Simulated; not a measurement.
Input file:

```yaml
crystal:
  periodic: [false, false, false]
  atoms:
    - { symbol: "N", position_ang: [-0.6878, 0.5717, -0.3355] }
    - { symbol: Sn, position_ang: [0.0037, -0.3588, 1.3093] }
    - { symbol: F, position_ang: [1.5476, -1.3777, 0.793] }
    - { symbol: H, position_ang: [-0.78877, 1.64333, -0.1052] }
    - { symbol: H, position_ang: [-1.63839, 0.21105, -0.59299] }
basis:
  gaussian: { orbitals: def2-SVP }
hamiltonian:
  xc: lda
relax:
  f_tol: 0.015
  max_steps: 40
output:
  orbitals: {}
```

Command:

```bash
$ dft run input.yaml --threads 1 --pin off --max-ram 2048MiB --backend cpu --events-out ev --progress --plain --runs-dir out
```

Hardware: 1 thread of Intel(R) Xeon(R) 6975P-C (Granite Rapids) (shared host).

Roughly how long does this run take, and how much memory?

9.4 s, with a peak of 0.23 GiB, for 13 ionic steps.
